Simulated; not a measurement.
```yaml
crystal:
  periodic: [false, false, false]
  atoms:
    - {symbol: O, position_ang: [-0.009296, 1.282032, -0.884788]}
    - {symbol: B, position_ang: [0.259684, 0.130005, -0.217900]}
    - {symbol: O, position_ang: [1.425799, -0.577168, -0.298605]}
    - {symbol: C, position_ang: [-0.837403, -0.480252, 0.742139]}
    - {symbol: F, position_ang: [-2.000957, 0.268408, 0.787676]}
    - {symbol: H, position_ang: [0.690107, 1.609881, -1.454337]}
    - {symbol: H, position_ang: [2.099835, -0.216391, -0.878162]}
    - {symbol: H, position_ang: [-1.095895, -1.497947, 0.424417]}
    - {symbol: H, position_ang: [-0.443275, -0.564868, 1.762459]}
basis:
  gaussian: {orbitals: "6-31++G**"}
hamiltonian: {xc: {name: B97M-V}}
accuracy: high
outputs: {forces: true}
```

```sh
$ dft run in.yaml --threads 2 --pin off --events-out ev --progress --plain --max-ram 4352MiB
```

Output, abridged:

```
Error: YAML parse error: error: line 17 column 1: unknown field `outputs`, expected one of crystal, accuracy, basis, kpoints, hamiltonian, magnetization, projection, total_charge, correlation, batch, efield, external_charges, scf, relax, neb, saddle, md, ramp, phonons, dielectric, real_time, elastic, magnetic_configurations, gw, evaluate, workflow, output, checkpoint, execution
15 | hamiltonian: {xc: {name: B97M-V}}
16 | accuracy: high
17 | outputs: {forces: true}
```

Task: Something in this input is off. What?

Result: The input holds a key that doesn't belong there. The program refused the input.
